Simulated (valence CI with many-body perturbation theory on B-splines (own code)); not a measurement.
Rn65+: key properties

Level of theory: configuration interaction combined with many-body perturbation theory (CI+MBPT): three valence electrons over a frozen Dirac-Fock core [Ar], radial functions for each j: 7 s, 7 p, 8 d, 6 f, 4 g, 1 h, with the one-electron correlation potential Σ1 (screened to all orders), the two-electron term Σ2, the three-electron term Σ3, Breit, model QED; selected single and double excitations, second order for the rest, scaled by the run's own slope (own B-spline code, finite nucleus).

The last digits are not significant, and no measured levels were compared; by estimate large intervals hold to a few tenths of a per cent, small ones and those within an open d or f shell to about a per cent. The list stops below the first excitations out of the core. Only levels of the ground parity were solved; by the run's estimate the other parity begins above the list, which can be wrong where configurations are misplaced.

Levels are named by their leading jj configuration (3d3/2^4 stands for four electrons in 3d with j = 3/2), which in mixed levels can hold well under half, so a name can repeat and another be missing.

Rates and lifetimes use the calculated energies. Strong lines usually hold to 10 to 20 %, long lifetimes can be off by a factor of two.

Problem. What is the ground level?

Solution. (3d3/2^3) J=3/2, composition 42 % 3d³ ²D + 40 % 3d³ ⁴F + 12 % 3d³ ²P, g = 0.743.

Problem. How well does LS coupling describe the low levels?

Solution. Among the lowest 7 levels the leading LS term, summed over configurations, holds 52 % on average. For single configurations the figures are 52 % in LS and 99 % in jj coupling. Terms mix most in the J = 3/2 level at 147.31 eV, where the leading one holds 38 %.

Problem. What is the ionisation energy?

Solution. 7449 eV; NIST lists 7450 ± 30 eV (theoretical).

Run time: the calculation behind this needed 18 s of wall time on one thread of Arm Neoverse V1. The host was shared with other jobs, which can slow a run.
